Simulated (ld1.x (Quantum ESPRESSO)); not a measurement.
## Debugging a pseudopotential input (Np (Z = 93), ld1.x (Quantum ESPRESSO) 7.5)

Command:

```bash
ld1.x < Np.in > Np.out
```

Input:

```
&input
   title='Np', zed=93., rel=2, dft='PW91', iswitch=3,
   config='[Rn] 5f4 6d1 7s2 7p0', rel_dist='average',
   nld=7, rlderiv=4.35, eminld=-6.0, emaxld=5.0, deld=0.02
 /
 &inputp
   pseudotype=2, zval=4.0, tm=.false., lloc=0,
   nlcc=.true., new_core_ps=.true., rcore=1.65,
   file_pseudopw='Np.UPF', file_wfcaegen='ae.wfc', file_wfcncgen='nc.wfc', file_beta='beta', file_chi='chi'
 /
4
6P  2  1   6.00   0.00  2.60  2.60  0.0
6D  3  2   1.00   0.00  4.00  4.00  0.0
5F  4  3   4.00   0.00  1.65  1.65  0.0
6S  1  0   2.00   0.00  2.30  2.30  0.0
 &test
   configts(1)='5f4 6s2 6p6 6d1 7s2 7p0'
 /
```

Output:

```
Program LD1 v.7.5

 %%%%%%%%%%%%%%%%%%%%%%%%%%%%%%%%%%%%%%%%%%%%%%%%%%%%%%%%%%%%%%%%%%%%%%%%%%%%%%
     Error in routine ld1_readin (1):
     supplied (  4.00) and calculated ( 15.00) valence charge do not match
 %%%%%%%%%%%%%%%%%%%%%%%%%%%%%%%%%%%%%%%%%%%%%%%%%%%%%%%%%%%%%%%%%%%%%%%%%%%%%%

     stopping ...
```

This input was made by a single change from one that runs to its end. What was changed?

The change: valence charge typed as zval=4.0. The program refuses the input: "ld1_readin: supplied (  4.00) and calculated ( 15.00) valence charge do not match".
